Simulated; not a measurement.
Consider the ligand exchange at the Si–C bond: `C=CC[Si](F)(F)F` + tert-butylamine → `CC(C)(C)N[Si](F)(F)F` + propene.

Gas-phase electronic energies from the program, PBE0-D4/def2-TZVP geometries. CCSD(T)/CBS is the MP2 limit (def2-TZVPP, def2-QZVPP) plus CCSD(T) − MP2 in def2-TZVPP, frozen cores. One conformer a species, not always the lowest.

```tsv
species	CCSD(T)/CBS(def2) energy (Eh)
`C=CC[Si](F)(F)F`	-705.83308
`CC(C)(C)N`	-213.54812
`CC(C)(C)N[Si](F)(F)F`	-801.66130
`C=CC`	-117.74610
```

Question: Work out ΔE.

Answer: ΔE = (-801.66130) + (-117.74610) − (-705.83308) − (-213.54812) = -0.02620 Eh = -16.4 kcal/mol.

Largest T1 diagnostic among the species: 0.011.

The D4 term adds −1.4 kcal/mol with B3LYP and −0.8 kcal/mol with PBE0; it sums over pairs of atoms, weighted by their polarisabilities, and B3LYP, whose exchange is more repulsive, gets the larger term. At CCSD(T), def2-SVP lies −0.9 kcal/mol from the extrapolated value and def2-TZVPP +0.0 kcal/mol. Leaving LDA and LC-ωPBE aside and taking each functional with its dispersion term where it has one, the values, not all of them listed here, spread over 4.0 kcal/mol, from BHLYP-D4 to revPBE-D4. LDA lies −2.3 kcal/mol from PBE without D4.

B3LYP here is the variant with VWN-RPA as its local correlation; programs differ in this.

Wall times of runs on species here: CCSD(T)/def2-TZVPP single point (4 runs), 11 s to 16 min each. They ran on 2 to 5 threads of AMD EPYC 7R13 or Arm Neoverse V2 (where recorded), plus one NVIDIA H100 GPU for one of the runs. Some shared hosts and GPUs; development build.
